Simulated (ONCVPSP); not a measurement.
# einsteinium ONCV: all-electron and pseudo phase curves

ONCVPSP 4.0.1 input, shortened (lines: element, Z, core and valence counts, functional; n l f; lmax; l rc ep ncon nbas qcut; lloc lpopt rc5 dvloc0; l nproj debl; icmod fcfact rcfact), PBE, scalar-relativistic:

```
  Es 99.00   13    5        4      upf
    1    0    2.00
    2    0    2.00
    2    1    6.00
    3    0    2.00
    3    1    6.00
    3    2   10.00
    4    0    2.00
    4    1    6.00
    4    2   10.00
    4    3   14.00
    5    0    2.00
    5    1    6.00
    5    2   10.00
    5    3   11.00
    6    0    2.00
    6    1    6.00
    7    0    1.50
    7    1    0.50
    3
    0    2.20    0.00    4    8    6.60
    1    2.60    0.00    4    8    5.60
    2    2.35    0.07    5   10    4.20
    3    1.00    0.00    3    7   11.90
    3    5    1.00    0.00
    0    2    3.00
    1    2    0.50
    2    3    0.50
    3    0    1.60
    0    0.00    0.00
```

In the d channel the program set the typed energies aside and used 0.050, 0.550, 1.050 Ha.

The phase is arctan(r·R′/R) of the radial function R(r), unwrapped; energies in Ha, scanned from -4 to 5 Ha. A pole is an energy at which the radial function vanishes at the test radius. The pseudo phase is shifted by a multiple of π to meet the all-electron one at the reference energy, and phase errors are pseudo minus all-electron; the curves can meet again beyond the range given. Levels narrower than the energy grid can be missing from the lists of poles. n/a: not evaluated, since a narrow level or a reset projector energy made the automatic matching unsafe.

Question: For each channel, where are the poles, and over which energies does the pseudopotential scatter like the atom?

Answer:

| channel | radius (bohr) | reference energy (Ha) | poles, all-electron | poles, pseudo | unbroken range about the reference energy with phases within 0.05 rad | phase error 1 Ha above the reference energy (rad) |
| --- | --- | --- | --- | --- | --- | --- |
| s | 2.23 | -0.17 | -2.01, 3.44 | -2.01, 3.37 | the whole range | -0.001 |
| p | 2.64 | -0.05 | -0.76, 2.95 | -0.76, 2.90 | n/a | n/a |
| d | 2.38 | 0.05 | 1.08 | 1.08, 2.91 | below 2.8 | +0.000 |
| f | 1.01 | -0.20 | 4.71 | 4.99 | the whole range | +0.001 |

Note: ghosts flagged at negative energy: s at -272.7 eV, p at -95.2 eV; GHOST(+) flagged for d at 79.6 eV. A true bound ghost makes a file unfit for plane-wave use.

Phases in the p channel:

```json
{"E (Ha)": "-3.98", "all-electron": "1.403", "pseudo": "4.545"}
{"E (Ha)": "-3.74", "all-electron": "1.395", "pseudo": "4.537"}
{"E (Ha)": "-3.50", "all-electron": "1.387", "pseudo": "1.419"}
{"E (Ha)": "-3.26", "all-electron": "1.377", "pseudo": "1.377"}
{"E (Ha)": "-3.02", "all-electron": "1.365", "pseudo": "1.366"}
{"E (Ha)": "-2.78", "all-electron": "1.351", "pseudo": "1.351"}
{"E (Ha)": "-2.54", "all-electron": "1.334", "pseudo": "1.334"}
{"E (Ha)": "-2.30", "all-electron": "1.311", "pseudo": "1.311"}
{"E (Ha)": "-2.06", "all-electron": "1.279", "pseudo": "1.279"}
{"E (Ha)": "-1.82", "all-electron": "1.231", "pseudo": "1.231"}
{"E (Ha)": "-1.58", "all-electron": "1.142", "pseudo": "1.142"}
{"E (Ha)": "-1.34", "all-electron": "0.900", "pseudo": "0.900"}
{"E (Ha)": "-1.10", "all-electron": "-0.480", "pseudo": "-0.480"}
{"E (Ha)": "-0.86", "all-electron": "-1.463", "pseudo": "-1.463"}
{"E (Ha)": "-0.62", "all-electron": "-1.666", "pseudo": "-1.666"}
{"E (Ha)": "-0.38", "all-electron": "-1.776", "pseudo": "-1.776"}
{"E (Ha)": "-0.14", "all-electron": "-1.879", "pseudo": "-1.879"}
{"E (Ha)": "0.10", "all-electron": "-2.015", "pseudo": "-2.015"}
{"E (Ha)": "0.34", "all-electron": "-2.254", "pseudo": "-2.255"}
{"E (Ha)": "0.58", "all-electron": "-2.770", "pseudo": "-2.771"}
{"E (Ha)": "0.82", "all-electron": "-3.595", "pseudo": "-3.596"}
{"E (Ha)": "1.06", "all-electron": "-4.112", "pseudo": "-4.113"}
{"E (Ha)": "1.30", "all-electron": "-4.345", "pseudo": "-4.346"}
{"E (Ha)": "1.54", "all-electron": "-4.467", "pseudo": "-4.468"}
{"E (Ha)": "1.78", "all-electron": "-4.542", "pseudo": "-4.544"}
{"E (Ha)": "2.02", "all-electron": "-4.594", "pseudo": "-4.596"}
{"E (Ha)": "2.26", "all-electron": "-4.633", "pseudo": "-4.635"}
{"E (Ha)": "2.50", "all-electron": "-4.665", "pseudo": "-4.667"}
{"E (Ha)": "2.74", "all-electron": "-4.691", "pseudo": "-4.695"}
{"E (Ha)": "2.98", "all-electron": "-4.716", "pseudo": "-4.720"}
{"E (Ha)": "3.22", "all-electron": "-4.739", "pseudo": "-4.745"}
{"E (Ha)": "3.46", "all-electron": "-4.762", "pseudo": "-4.772"}
{"E (Ha)": "3.70", "all-electron": "-4.788", "pseudo": "-4.802"}
{"E (Ha)": "3.94", "all-electron": "-4.817", "pseudo": "-4.839"}
{"E (Ha)": "4.18", "all-electron": "-4.853", "pseudo": "-4.892"}
{"E (Ha)": "4.42", "all-electron": "-4.903", "pseudo": "-4.981"}
{"E (Ha)": "4.66", "all-electron": "-4.980", "pseudo": "-5.172"}
{"E (Ha)": "4.90", "all-electron": "-5.122", "pseudo": "-5.811"}
```

Timing: the ONCVPSP run behind this took 6.5 s of wall time on one thread (processor not recorded).
